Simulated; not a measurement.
Two isomers of CH5NO2Si: A = `N[SiH2]C(=O)O`, B = `N[SiH2]OC=O`.

Isolated molecules relaxed with PBE0-D4/def2-TZVP; ΔE leaves out vibrations. CCSD(T)/CBS is the MP2 limit (def2-TZVPP, def2-QZVPP) plus CCSD(T) − MP2 in def2-TZVPP, frozen cores. DFT in def2-TZVPP. B3LYP here is the variant with VWN-RPA as its local correlation; programs differ in this. One conformer a species, not always the lowest.

Problem. Which is lower in electronic energy at CCSD(T)/CBS, and by how much? (An estimate is asked.)

Solution. The calculation gave: B, by 108.2 kJ/mol.

Problem. Give E(B) − E(A) in kJ/mol with PBE0-D4, B3LYP, ωB97M-V, HF/def2-TZVPP, MP2/def2-TZVPP, PBE-D4, B2PLYP. (An estimate is asked.)

Solution. The program gave: PBE0-D4 -99.6, B3LYP -105.2, ωB97M-V -106.3, HF/def2-TZVPP -125.0, MP2/def2-TZVPP -112.7, PBE-D4 -91.6, B2PLYP -109.0. None reverses the order clearly.

Largest T1 diagnostic: 0.015.

From PBE to PBE0 (25 % exact exchange), in def2-TZVPP and without D4, E(B) − E(A) moves by −8.1 kJ/mol. In def2-TZVPP, CCSD(T) changes the Hartree–Fock value by +15.6 kJ/mol (the triples alone add +2.7 kJ/mol) and MP2 changes it by +12.3 kJ/mol.

Wall-clock times of runs on species here (10 atoms): PBE-D4/def2-TZVPP single point (2 runs), 1.1 to 2.2 s each; CCSD(T)/def2-TZVPP single point (2 runs), 30 s to 2 min each. They ran on 4 threads of Arm Neoverse V1 or Intel Xeon 6975P-C. The hosts were shared with other jobs. The program was a development build.
